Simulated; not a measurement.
Values are calculated unless marked as measured or tabulated.
Problem. Coulomb parameter of the 5d shell of the iridium ion Ir2+ in the model configuration [Xe] 4f14 5d6 6s1, as a second difference U = [E(n + 1) + E(n - 1) - 2 E(n)] / (1)^2 with all orbitals relaxed. "Bare": the charge of the atom changes with n. "Screened": the 6s shell takes up the change at fixed total charge, which measures U(5d,5d) + U(6s,6s) - 2 U(5d,6s). Code: a radial shooting solver on a logarithmic mesh with Libxc functionals. Model: Dirac Kohn-Sham, PBE, spin-unpolarised, spherical densities, point nucleus; open shells are shared between the two j in proportion to 2j + 1. Estimate both.

Solution. U(bare) = 12.146 eV, U(screened by 6s) = 1.179 eV.

Cost: 5 timed runs behind this needed 0.19 to 0.2 s of wall time each (median 0.2 s), on one thread (processor not recorded).
